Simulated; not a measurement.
A set of 12 reactions (atomization), with CCSD(T)/CBS values in kJ/mol:

```
                                                     reaction       ΔE
                      `ClC(Cl)=CBr` → Br• + 2 C• + 2 Cl• + H•   2029.1
                 `NC1O[SiH2]O1` → C• + 5 H• + N• + 2 O• + Si•   3824.3
                `C[B](C)[ZnH]` → B• + 2 C• + 7 H• + Zn (atom)   3670.6
`F[C@@H]([SiH3])[C@@H](F)Cl` → 2 C• + Cl• + 2 F• + 5 H• + Si•   3808.5
                  `[GaH2][CH2][GeH3]` → C• + Ga• + Ge• + 7 H•   2875.0
      `F[C@@H]1[AlH][Si@@H]1F` → Al• + C• + 2 F• + 3 H• + Si•   2623.2
                     `C/C(C=O)=C\Cl` → 4 C• + Cl• + 5 H• + O•   4614.8
           `[CH3][In]([OH])[Br]` → Br• + C• + 4 H• + In• + O•   2617.6
                `CC[O][AlH][I]` → Al• + 2 C• + 6 H• + I• + O•   3985.4
         `[SiH3][GeH]1[CH2][S]1` → C• + Ge• + 6 H• + S• + Si•   3111.1
        `F[CH](F)[GeH2][SiH3]` → C• + 2 F• + Ge• + 6 H• + Si•   3464.2
                                   `CCCCCCCCC` → 9 C• + 20 H•  11589.7
```

Calculated with an electronic-structure code (gas phase, PBE0-D4/def2-TZVP geometries, no zero-point term in ΔE). CCSD(T)/CBS is the MP2 limit (def2-TZVPP, def2-QZVPP) plus CCSD(T) − MP2 in def2-TZVPP, frozen cores. This one scheme is used for every species, atoms too. DFT in def2-TZVPP. B3LYP here is the variant with VWN-RPA as its local correlation; programs differ in this. No spin–orbit coupling; open shells (•) take unrestricted orbitals. Spin–orbit coupling would lower the free atoms: a little for Al, B, C, Cl, F, O, S, Si; clearly for Br, Ga, Ge; strongly for I, In. def2 core potentials past Kr. For Br, Ga, Ge, I, In outer-core shells are correlated without core-valence functions, so the limit isn't a true one: a few kJ/mol of doubt a bond, and 10 to 20 or more in all where bonds break to atoms. Scalar relativity is left out up to krypton. Each species was taken in one conformer, which may not be the lowest.

Question: Give the mean, mean absolute and largest difference (level minus CCSD(T)/CBS, kJ/mol) for: PBE-D4, B3LYP-D4, ωB97X-V, B2PLYP, PBE, PBE0, B3LYP, SCS-MP2/def2-TZVPP, CCSD/def2-TZVPP, HF/def2-QZVPP, MP2/def2-QZVPP, HF/CBS(def2), MP2/CBS(def2), CCSD/CBS(def2). (An estimate is asked.)

Answer: the program gave:
| level | mean | mean absolute | largest |
| --- | --- | --- | --- |
| PBE-D4 | 70.7 | 77.9 | 191.5 |
| B3LYP-D4 | -19.0 | 25.4 | -58.7 |
| ωB97X-V | 9.3 | 15.1 | 32.8 |
| B2PLYP | -55.8 | 55.8 | -110.6 |
| PBE | 46.5 | 60.8 | 166.1 |
| PBE0 | -15.7 | 38.8 | -62.7 |
| B3LYP | -57.9 | 57.9 | -88.0 |
| SCS-MP2/def2-TZVPP | -63.6 | 63.6 | -162.5 |
| CCSD/def2-TZVPP | -161.2 | 161.2 | -355.7 |
| HF/def2-QZVPP | -1089.0 | 1089.0 | -2750.9 |
| MP2/def2-QZVPP | 20.8 | 33.4 | 78.9 |
| HF/CBS(def2) | -1088.2 | 1088.2 | -2749.5 |
| MP2/CBS(def2) | 61.8 | 65.5 | 126.8 |
| CCSD/CBS(def2) | -61.3 | 61.3 | -127.1 |

The largest T1 diagnostic in the set is 0.018, for Al• (customary mark 0.045).

CCSD(T)/CBS is a level of theory with its own doubt, and the functionals carry their triple-zeta basis error, so these figures describe this set and don't rank the functionals.

Wall-clock times of runs on species here (6 to 29 atoms): PBE-D4/def2-TZVPP single point (12 runs), 0.9 to 9.5 s each on 2 to 4 threads, plus one NVIDIA H100 GPU for one of the runs; PBE0-D4/def2-TZVPP single point (12 runs), 1.1 to 13 s each on 2 to 4 threads, plus one NVIDIA H100 GPU for one of the runs; wB97X-V/def2-TZVPP single point (12 runs), 2.5 to 21 s each on 2 to 4 threads, plus one NVIDIA H100 GPU for one of the runs; MP2/def2-QZVPP single point (11 runs), 3.2 to 45 s each on 2 to 4 threads, plus one NVIDIA H100 GPU for 3 of the runs; PBE0-D4/def2-TZVP vibrational analysis (5 runs), 45 s to 4.6 min each on 2 to 4 threads, plus one NVIDIA H100 GPU for one of the runs; CCSD(T)/def2-TZVPP single point (11 runs), 4.2 s to 7.2 min each on 2 to 4 threads, plus one NVIDIA H100 GPU for 3 of the runs. They ran on various AMD EPYC and Arm Neoverse processors (where recorded). Some hosts and some GPUs were shared, so the times are rough. The program was a development build.
